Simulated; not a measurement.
Relaxation of H9NSi3 (drawn as [SiH3]N([SiH3])[SiH3]). Method: PBE0/def2-TZVP, restricted.

Input:
```yaml
crystal:
  periodic: [false, false, false]
  atoms:
    - { symbol: Si, position_ang: [-1.3295, 1.0093, -0.074] }
    - { symbol: Si, position_ang: [-0.1942, -1.5986, 0.4453] }
    - { symbol: Si, position_ang: [1.5363, 0.6362, -0.1635] }
    - { symbol: N, position_ang: [0.0427, 0.1591, 0.7054] }
    - { symbol: H, position_ang: [-2.5878, 0.614, 0.5769] }
    - { symbol: H, position_ang: [-1.1565, 2.4624, 0.0734] }
    - { symbol: H, position_ang: [-1.3947, 0.6701, -1.5049] }
    - { symbol: H, position_ang: [-0.2778, -1.8957, -0.9939] }
    - { symbol: H, position_ang: [0.9339, -2.3397, 1.0296] }
    - { symbol: H, position_ang: [-1.4364, -2.0311, 1.1036] }
    - { symbol: H, position_ang: [1.7502, 2.084, -0.0173] }
    - { symbol: H, position_ang: [1.4247, 0.303, -1.5928] }
    - { symbol: H, position_ang: [2.6891, -0.073, 0.4122] }
basis:
  gaussian: { orbitals: def2-TZVP }
hamiltonian:
  xc: pbe0
magnetization:
  spin_polarized: false
relax:
  f_tol: 0.004
  max_steps: 150
  escape_saddle: false
```

Output:

```
[...]
[...]
integrals: 0.13 GiB planned
1355 factors; their error is unknown
mean field: 1.20 GiB planned
mean field evaluation 1: about -25253.9517 eV, gradient 5.5e1 eV
mean field evaluation 2: about -25238.2956 eV, gradient 9.4e1 eV
mean field evaluation 4: about -25259.8110 eV, gradient 1.5e0 eV
mean field evaluation 8: about -25259.9169 eV, gradient 2.8e-2 eV
mean field -25259.91689358 eV, -928.2848240523 hartree, gradient 7.6e-5 eV, S^2 0.000000; 0 other end points of the search recorded, 0 dependent functions left out
the calculation of the forces begins
reference -25259.91693290 eV, -928.2848254975 hartree; 29, 29 occupied and 167, 167 virtual orbitals, 1355 factors
relax step   1: F+E_penalty+E_count = -25259.91689358 eV  Δ(F+E_penalty+E_count) = +0.000e0 eV  max|allowed force component| = 1.615e0 eV/Å  Δτ_max = 0.0000 Å  (23 SCF iters, accepted)
these checks for a lower state are left out or cut short: starts, cluster_reference, orbital_swaps, neighbouring_geometries, increment
integrals: 0.13 GiB planned
1355 factors; their error is unknown
mean field: 1.20 GiB planned
mean field evaluation 16: about -25260.0830 eV, gradient 2.5e-1 eV
mean field -25260.08342039 eV, -928.2909437998 hartree, gradient 1.3e-5 eV, S^2 0.000000; 0 other end points of the search recorded, 0 dependent functions left out
the calculation of the forces begins
reference -25260.08346013 eV, -928.2909452602 hartree; 29, 29 occupied and 167, 167 virtual orbitals, 1355 factors
relax step   2: F+E_penalty+E_count = -25260.08342039 eV  Δ(F+E_penalty+E_count) = -1.665e-1 eV  max|allowed force component| = 7.927e-1 eV/Å  Δτ_max = 0.1399 Å  (27 SCF iters, accepted)
these checks for a lower state are left out or cut short: starts, cluster_reference, orbital_swaps, neighbouring_geometries, increment
integrals: 0.13 GiB planned
1355 factors; their error is unknown
mean field: 1.20 GiB planned
mean field -25260.22874812 eV, -928.2962844953 hartree, gradient 2.7e-5 eV, S^2 0.000000; 0 other end points of the search recorded, 0 dependent functions left out
the calculation of the forces begins
reference -25260.22878789 eV, -928.2962859568 hartree; 29, 29 occupied and 167, 167 virtual orbitals, 1355 factors
relax step   3: F+E_penalty+E_count = -25260.22874812 eV  Δ(F+E_penalty+E_count) = -1.453e-1 eV  max|allowed force component| = 3.388e-1 eV/Å  Δτ_max = 0.1932 Å  (31 SCF iters, accepted)
these checks for a lower state are left out or cut short: starts, cluster_reference, orbital_swaps, neighbouring_geometries, increment
integrals: 0.13 GiB planned
1355 factors; their error is unknown
mean field: 1.20 GiB planned
mean field evaluation 32: about -25260.3066 eV, gradient 1.4e-1 eV
mean field -25260.30661833 eV, -928.2991461728 hartree, gradient 9.7e-6 eV, S^2 0.000000; 0 other end points of the search recorded, 0 dependent functions left out
the calculation of the forces begins
reference -25260.30665815 eV, -928.2991476363 hartree; 29, 29 occupied and 167, 167 virtual orbitals, 1355 factors
relax step   4: F+E_penalty+E_count = -25260.30661833 eV  Δ(F+E_penalty+E_count) = -7.787e-2 eV  max|allowed force component| = 9.426e-2 eV/Å  Δτ_max = 0.2000 Å  (32 SCF iters, accepted)
these checks for a lower state are left out or cut short: starts, cluster_reference, orbital_swaps, neighbouring_geometries, increment
integrals: 0.13 GiB planned
1355 factors; their error is unknown
mean field: 1.19 GiB planned
mean field -25260.31798182 eV, -928.2995637736 hartree, gradient 1.6e-5 eV, S^2 0.000000; 0 other end points of the search recorded, 0 dependent functions left out
the calculation of the forces begins
reference -25260.31802163 eV, -928.2995652365 hartree; 29, 29 occupied and 167, 167 virtual orbitals, 1355 factors
relax step   5: F+E_penalty+E_count = -25260.31798182 eV  Δ(F+E_penalty+E_count) = -1.136e-2 eV  max|allowed force component| = 7.601e-2 eV/Å  Δτ_max = 0.0921 Å  (27 SCF iters, accepted)
these checks for a lower state are left out or cut short: starts, cluster_reference, orbital_swaps, neighbouring_geometries, increment
integrals: 0.13 GiB planned
1355 factors; their error is unknown
mean field: 1.19 GiB planned
mean field -25260.31805795 eV, -928.2995665712 hartree, gradient 1.1e-5 eV, S^2 0.000000; 0 other end points of the search recorded, 0 dependent functions left out
the calculation of the forces begins
reference -25260.31809771 eV, -928.2995680322 hartree; 29, 29 occupied and 167, 167 virtual orbitals, 1355 factors
relax step   6: F+E_penalty+E_count = -25260.31805795 eV  Δ(F+E_penalty+E_count) = -7.613e-5 eV  max|allowed force component| = 1.093e-1 eV/Å  Δτ_max = 0.0440 Å  (27 SCF iters, accepted)
these checks for a lower state are left out or cut short: starts, cluster_reference, orbital_swaps, neighbouring_geometries, increment
integrals: 0.13 GiB planned
1355 factors; their error is unknown
mean field: 1.19 GiB planned
mean field -25260.31937273 eV, -928.2996148884 hartree, gradient 1.1e-5 eV, S^2 0.000000; 0 other end points of the search recorded, 0 dependent functions left out
the calculation of the forces begins
reference -25260.31941249 eV, -928.2996163495 hartree; 29, 29 occupied and 167, 167 virtual orbitals, 1355 factors
relax step   7: F+E_penalty+E_count = -25260.31937273 eV  Δ(F+E_penalty+E_count) = -1.315e-3 eV  max|allowed force component| = 3.967e-3 eV/Å  Δτ_max = 0.0148 Å  (28 SCF iters, accepted)
these checks for a lower state are left out or cut short: starts, cluster_reference, orbital_swaps, neighbouring_geometries, increment
integrals: 0.13 GiB planned
1355 factors; their error is unknown
mean field: 1.19 GiB planned
mean field -25260.31938152 eV, -928.2996152116 hartree, gradient 2.3e-5 eV, S^2 0.000000; 0 other end points of the search recorded, 0 dependent functions left out
the calculation of the forces begins
reference -25260.31942129 eV, -928.2996166730 hartree; 29, 29 occupied and 167, 167 virtual orbitals, 1355 factors
relax step   8: F+E_penalty+E_count = -25260.31938152 eV  Δ(F+E_penalty+E_count) = -8.794e-6 eV  max|allowed force component| = 4.363e-3 eV/Å  Δτ_max = 0.0042 Å  (22 SCF iters, accepted)
these checks for a lower state are left out or cut short: starts, cluster_reference, orbital_swaps, neighbouring_geometries, increment
integrals: 0.13 GiB planned
1355 factors; their error is unknown
mean field: 1.19 GiB planned
mean field evaluation 64: about -25260.2150 eV, gradient 1.5e-1 eV
mean field -25260.31938615 eV, -928.2996153816 hartree, gradient 4.5e-5 eV, S^2 0.000000; 0 other end points of the search recorded, 0 dependent functions left out
the calculation of the forces begins
reference -25260.31942591 eV, -928.2996168429 hartree; 29, 29 occupied and 167, 167 virtual orbitals, 1355 factors
relax step   9: F+E_penalty+E_count = -25260.31938615 eV  Δ(F+E_penalty+E_count) = -4.626e-6 eV  max|allowed force component| = 3.792e-4 eV/Å  Δτ_max = 0.0007 Å  (19 SCF iters, accepted)
integrals: 0.13 GiB planned
1355 factors; their error is unknown
mean field: 1.19 GiB planned
mean field -25260.31938615 eV, -928.2996153816 hartree, gradient 4.5e-5 eV, S^2 0.000000; 1 other end points of the search recorded, 0 dependent functions left out
the calculation of the forces begins
reference -25260.31942591 eV, -928.2996168429 hartree; 29, 29 occupied and 167, 167 virtual orbitals, 1355 factors
Total energy: -25260.31942591 eV, -928.2996168429 hartree
Atom 0 at    -1.389359     1.036604    -0.144033 Å, force     0.000141    -0.000019     0.000330 eV/Å
Atom 1 at    -0.206428    -1.680833     0.396969 Å, force     0.000034     0.000108     0.000321 eV/Å
Atom 2 at     1.596704     0.647771    -0.237319 Å, force     0.000019     0.000055     0.000336 eV/Å
Atom 3 at     0.004708     0.017683     0.078303 Å, force    -0.000125    -0.000018    -0.000379 eV/Å
Atom 4 at    -2.487971     0.547367     0.727480 Å, force     0.000171     0.000041    -0.000076 eV/Å
Atom 5 at    -1.028563     2.432087     0.214141 Å, force    -0.000010    -0.000186    -0.000011 eV/Å
Atom 6 at    -1.875002     1.029246    -1.551721 Å, force     0.000001    -0.000026    -0.000092 eV/Å
Atom 7 at    -0.348811    -2.476238    -0.853850 Å, force     0.000006     0.000040    -0.000092 eV/Å
Atom 8 at     0.980968    -2.184419     1.133399 Å, force    -0.000129     0.000094    -0.000064 eV/Å
Atom 9 at    -1.435826    -1.869921     1.208549 Å, force     0.000173     0.000089    -0.000114 eV/Å
Atom 10 at     1.627605     2.086276     0.130901 Å, force    -0.000067    -0.000215    -0.000034 eV/Å
Atom 11 at     1.977051     0.527394    -1.672010 Å, force    -0.000067    -0.000045    -0.000064 eV/Å
Atom 12 at     2.584924    -0.113016     0.569193 Å, force    -0.000146     0.000083    -0.000061 eV/Å
Dipole moment:     0.001438     0.005437     0.024057 e Å
```

Vibrations at the relaxed geometry, end of the output:

```
Atom 5 at    -1.028563     2.432087     0.214141 Å, force    -0.000011    -0.000184    -0.000010 eV/Å
Atom 6 at    -1.875002     1.029246    -1.551721 Å, force    -0.000000    -0.000026    -0.000096 eV/Å
Atom 7 at    -0.348811    -2.476238    -0.853850 Å, force     0.000005     0.000041    -0.000090 eV/Å
Atom 8 at     0.980968    -2.184419     1.133399 Å, force    -0.000130     0.000095    -0.000064 eV/Å
Atom 9 at    -1.435826    -1.869921     1.208549 Å, force     0.000173     0.000089    -0.000115 eV/Å
Atom 10 at     1.627605     2.086276     0.130901 Å, force    -0.000068    -0.000214    -0.000033 eV/Å
Atom 11 at     1.977051     0.527394    -1.672010 Å, force    -0.000067    -0.000044    -0.000064 eV/Å
Atom 12 at     2.584925    -0.113016     0.569193 Å, force    -0.000148     0.000084    -0.000062 eV/Å
Dipole moment:     0.001438     0.005437     0.024056 e Å
Vibrations: -108.86 21.15 21.26 173.43 206.39 206.55 495.77 649.71 681.68 681.76 700.16 700.18 743.37 926.65 926.67 937.43 940.48 940.53 958.27 967.80 967.85 1001.37 1001.38 1010.39 2205.02 2205.04 2212.87 2225.22 2225.30 2228.46 2237.56 2239.70 2239.74 cm⁻¹, zero-point energy 2.224224 eV
```

Outcome: the intended bonds are there; first-order saddle, 109i cm⁻¹. The symmetry of the start probably held the run here. Following the imaginary mode down leads 4.04 kJ/mol lower, to a minimum (same bonds; C3h). Bonds are judged by distance (1.2 times the sum of covalent radii, 1.32 for bridging hydrogen, 1.5 where pieces are held stiffly; atoms across a flat four-ring of two O, N, S or halogen bridges, and doubly bridged s-block atoms, are not joined).
